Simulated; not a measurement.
Reactions of `[NH2][Ge][OH]`.

Program: an electronic-structure code. Geometries: PBE0-D4/def2-TZVP. ΔE: electronic, gas phase. CBS: MP2 limit from def2 TZ/QZ plus the TZ coupled-cluster correction, frozen cores. This one scheme is used for every species. Functionals use def2-TZVPP. Elements past krypton have def2 core potentials. For Ge, In outer-core shells are correlated without core-valence functions, which leaves a few kJ/mol of doubt a bond. Scalar relativity is left out up to krypton. Each species was taken in one conformer, which may not be the lowest.

```tsv
reaction	MP2/CBS(def2) (eV)	LDA (SPW92) (eV)	CCSD(T)/CBS(def2) (eV)
`[NH2][Ge][OH]` + H₂ → `[OH][GeH]` + NH₃	0.75	0.68	0.64
`[NH2][Ge][OH]` + `[CH3][In]([OH])[F]` → `[OH][Ge][F]` + `[CH3][In]([NH2])[OH]`	-0.12	-0.13	-0.11
`[NH2][Ge][OH]` + dimethylamine → `C[N](C)[Ge][OH]` + NH₃	-0.15	-0.16	-0.12
`[NH2][Ge][OH]` + silanol → `[NH2][Ge][O][SiH3]` + H₂O	-0.26	-0.17	-0.25
`[NH2][Ge][OH]` + CH₄ → `[CH3][Ge][NH2]` + H₂O	1.00	1.02	0.98
```

Largest T1 diagnostic: 0.016, for `[CH3][In]([OH])[F]`.

Wall-clock times of runs on species here: PBE0-D4/def2-TZVP vibrational analysis (14 runs), 0.15 s to 3 min each. They ran on 2 to 4 threads of various AMD EPYC and Arm Neoverse processors (where recorded). Some shared hosts; development build.
